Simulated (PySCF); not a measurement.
In(H)3(OMe2) (C2H9InO), SMILES COC.[InH3] (of its parts, which are bonded in the computed structure), neutral, multiplicity 1.

Geometry: B3LYP-D3(BJ)/def2-SVP. The structure was generated by enumeration; whether it is a known compound was not checked. The def2 effective core potentials stand for the cores of In; spin–orbit coupling is left out.

Two levels are set side by side: PBE/def2-TZVP (PySCF) and CAM-B3LYP/def2-TZVP (PySCF). Same geometry, gas phase. Differences are taken from unrounded values.

```
quantity                       PBE
---------------------------  -----
orbital gap (eV)              5.04
highest occupied level (eV)  -6.22
lowest empty level (eV)      -1.18
dipole moment (D)             3.73
mean polarisability (bohr³)   74.2
```

These are the PBE values. What does CAM-B3LYP give? (An estimate is asked for; the answer gives what the named calculation found.)


```
quantity                     CAM-B3LYP  PBE minus CAM-B3LYP
---------------------------  ---------  -------------------
orbital gap (eV)                  9.14                -4.09
highest occupied level (eV)      -8.75                 2.53
lowest empty level (eV)           0.38                -1.56
dipole moment (D)                 3.85                -0.12
mean polarisability (bohr³)       70.4                  3.8
```

Without exact exchange PBE keeps part of each electron's self-repulsion, which lifts occupied levels and narrows the gap. Loosely held outer electrons make PBE densities more polarisable. Differences between two approximate levels are no errors against the true value.

Rough cost on one machine, each run with all the roots and properties that it gave: CAM-B3LYP against PBE within a factor of 2.
